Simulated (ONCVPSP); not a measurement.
**Pseudopotential generation for germanium: ONCV, PBEsol, scalar-relativistic.**

Input for ONCVPSP 4.0.1:

```
# ATOM AND REFERENCE CONFIGURATION
# atsym  z   nc   nv     iexc    psfile
  Ge 32.00    5    3  -116133      upf
#
#   n    l    f
    1    0    2.00
    2    0    2.00
    2    1    6.00
    3    0    2.00
    3    1    6.00
    3    2   10.00
    4    0    2.00
    4    1    1.75
#
# PSEUDOPOTENTIAL AND OPTIMIZATION
# lmax
    2
#
#   l,   rc,      ep,       ncon, nbas, qcut
    0    1.50    0.00    4    8    5.40
    1    0.65    0.00    5    9   12.00
    2    1.25    0.00    4    8   14.00
#
# LOCAL POTENTIAL
# lloc, lpopt,  rc(5),   dvloc0
    4    5    0.65    0.00
#
# VANDERBILT-KLEINMAN-BYLANDER PROJECTORs
# l, nproj, debl
    0    2    2.30
    1    1    0.90
    2    2    1.60
#
# MODEL CORE CHARGE
# icmod, fcfact, rcfact
    0    0.00    0.00
#
# LOG DERIVATIVE ANALYSIS
# epsh1, epsh2, depsh
   -3.00    5.00    0.02
#
# OUTPUT GRID
# rlmax, drl
    6.00    0.01
#
# TEST CONFIGURATIONS
# ncnf
    4
# nvcnf
#   n    l    f
    3
    3    2   10.00
    4    0    2.00
    4    1    2.00
#
    3
    3    2   10.00
    4    0    2.00
    4    1    1.00
#
    3
    3    2   10.00
    4    0    2.00
    4    1    0.00
#
    3
    3    2   10.00
    4    0    1.00
    4    1    2.00
#
```

Command:

```bash
oncvpsp.x < Ge.dat > Ge.out
```

Resulting log (shortened: citation, most of the input echo, consistency checks and plot data are left out):

```
[... start of the log left out ...]
    Residual kinetic energy error=  3.15D-07 Ha

    Energy error per electron        Cutoff
         Ha          eV             Ha
         0.01000     0.27211       63.31
         0.00100     0.02721       73.97
         0.00010     0.00272       82.46
         0.00001     0.00027       89.09

Calculating optimized projector #   2

 for l=   2

    Fraction of norm inside rc  0.046360
    Optimizing pswf for qcut=  14.01 a_B^-1,  ecut=  98.18 Ha
    Residual kinetic energy error=  2.16D-07 Ha

    Energy error per electron        Cutoff
         Ha          eV             Ha
         0.01000     0.27211       53.34
         0.00100     0.02721       67.41
         0.00010     0.00272       78.54
         0.00001     0.00027       86.96

Construct Vanderbilt / Kleinmman-Bylander projectors

B matrix Hermiticity error, ll=   0
   1   2   -1.2587E-04

  Orthonormal projector coefficients  2.1721E+01  6.5622E+00

B matrix Hermiticity error, ll=   2
   1   2    1.8730E-04

  Orthonormal projector coefficients -7.4067E+00 -4.7399E+00
oncvpsp: lschvkbb ERROR   2   1 100
```

The run stopped because the bound-state solver with the separable projectors failed.

The run took about 1.4 s on one core of a shared server CPU.
